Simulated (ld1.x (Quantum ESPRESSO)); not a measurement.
**PBE ultrasoft dataset for Ca (Z = 20), non-relativistic all-electron reference.**

Ca, ultrasoft, made with ld1.x (Quantum ESPRESSO) 7.5 (PBE, non-relativistic). Core [Ne], reference 3s2 3p6 3d0 4s2 4p0. Waves: 3s (bound): rcut 1.55, rcutus 2.15 bohr; 4s (bound): rcut 1.55, rcutus 2.15 bohr; 3p (bound): rcut 2.35, rcutus 2.80 bohr; 4p (bound, empty): rcut 2.35, rcutus 2.80 bohr; 3d (bound, empty): rcut 1.90, rcutus 2.25 bohr; 3d channel at 4.05 Ry: rcut 1.90, rcutus 2.25 bohr. Local part: all-electron potential smoothed inside 1.85 bohr (lloc = -1). Core correction: Bessel-smoothed model core inside 2.05 bohr. Augmentation charge: PSQ, inside the norm-conserving radii.

Question: Is a potential produced?

Answer: No. ld1.x (Quantum ESPRESSO) 7.5 stopped with "chargeps: negative rho": the spherical valence density built from the smooth waves and the augmentation charge turned negative at some radius.

Timing: the run behind this lasted 0.08 s of wall time on one thread (processor not recorded).
